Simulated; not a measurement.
Results of a calculation; reference values are marked as such.
All-electron atom: Tl V in [Kr] 4d10 4f14 5s1.5 5p6 5d9.5 (fractional occupations, a model configuration).

Code: a radial shooting solver on a logarithmic mesh with Libxc functionals. Model: scalar-relativistic Kohn-Sham, LDA (Slater exchange, Perdew-Zunger correlation), spin-polarised, spherical densities, point nucleus; open shells are filled with parallel spins first (spin-orbit coupling, left out, can overturn this in heavy ions).

Energy parts (hartree):
total: -20228.8040
kinetic: 22786.3488
electron-nucleus: -50329.4769
Hartree: 7680.1086
exchange-correlation: -365.7845

Orbitals (lengths in bohr, moments of r in powers of bohr; <r^-3> diverges for s and p1/2):
orbital	occ.	eigenvalue (hartree)	<r^-3>	<1/r>
1s up	1	-3146.510	-	99.46
1s down	1	-3146.506	-	99.46
2s up	1	-561.7620	-	23.34
2s down	1	-561.7573	-	23.34
2p up	3	-483.5313	28130	20.59
2p down	3	-483.5270	28130	20.59
3s up	1	-135.4476	-	8.648
3s down	1	-135.4438	-	8.648
3p up	3	-112.9389	6494	7.846
3p down	3	-112.9350	6494	7.846
3d up	5	-89.60120	795.0	7.373
3d down	5	-89.59700	795.0	7.373
4s up	1	-31.60298	-	3.721
4s down	1	-31.59637	-	3.722
4p up	3	-24.22342	1589	3.349
4p down	3	-24.21622	1589	3.349
4d up	5	-15.57799	171.3	3.008
4d down	5	-15.56946	171.4	3.009
5s up	1	-6.58700	-	1.564
5s down	0.5	-6.55852	-	1.564
4f up	7	-6.00232	34.24	2.608
4f down	7	-5.99192	34.29	2.609
5p up	3	-4.54138	295.8	1.340
5p down	3	-4.51374	295.3	1.339
5d up	5	-2.23337	21.07	1.012
5d down	4.5	-2.21135	20.89	1.009
6s up	0	-1.75268	-	0.6290
6s down	0	-1.74418	-	0.6270
6p up	0	-1.29863	46.38	0.5231
6p down	0	-1.29283	46.02	0.5213

The highest occupied level is 5d down at -60.174 eV. Spin moment in Bohr magnetons: 1.

Timing: the run behind this needed 0.34 s of wall time on one thread (processor not recorded).
